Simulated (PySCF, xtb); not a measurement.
C4H6FIn, SMILES [CH](=C)[In]([F])[CH]=C. Other conformers were not sampled.

Harmonic wavenumbers (cm⁻¹) from GFN2-xTB in xtb at its own minimum, in rising order: 36, 44, 71, 82, 96, 200, 245, 328, 382, 384, 411, 445, 895, 898, 932, 943, 993, 996, 1146, 1168, 1372, 1388, 1639, 1645, 2981, 2999, 3004, 3014, 3032, 3051.

### Question
What does PBE-D3(BJ)/def2-SVP run with PySCF give at its own minimum? (An estimate is asked for; the answer gives what the named calculation found.)

### Answer
48, 55, 82, 109, 154, 236, 282, 421, 463, 467, 524, 557, 942, 946, 956, 959, 1005, 1006, 1190, 1199, 1355, 1368, 1591, 1603, 3032, 3034, 3084, 3089, 3124, 3133. Paired by order, the mean absolute difference is 48 cm⁻¹ and the zero-point energies are 49.8 and 51.5 kcal/mol.
